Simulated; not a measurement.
Question: All-electron atom: neutral curium in [Rn] 5f7 7s2 7p1 (not the ground configuration). All-electron calculation, scalar-relativistic Kohn-Sham, PBE, spin-unpolarised, spherical densities, finite nucleus; Fermi nuclear charge, rms radius 5.8153 fm. Program: a radial shooting solver on a logarithmic mesh with Libxc functionals. Some entries of the table are withheld. Estimate them.

orbital  occ.  eigenvalue (eV)  r(max) (bohr)
1s          2        -128705.1       0.007511
2s          2        -24472.46        0.04519
2p          6        -20028.67        0.03909
3s          2        -6268.819         0.1282
3p          6        -5047.181         0.1321
3d         10        -4052.953            (1)
4s          2        -1641.667         0.2849
4p          6        -1243.108         0.3065
4d         10        -864.9667         0.3092
4f         14        -473.0162         0.2663
5s          2        -376.0739         0.5854
5p          6        -250.1641         0.6523
5d         10        -123.7237         0.7312
6s          2         -58.5981          1.232
6p          6         -28.5501          1.481
5f          7          -9.4583         0.9169
7s          2              (2)          3.154
7p          1          -1.9501          4.472

Answer: 
(1) 3d r(max) (bohr): 0.1082
(2) 7s eigenvalue (eV): -5.8663

Run time: the run behind this needed 0.24 s of wall time on one thread (processor not recorded).
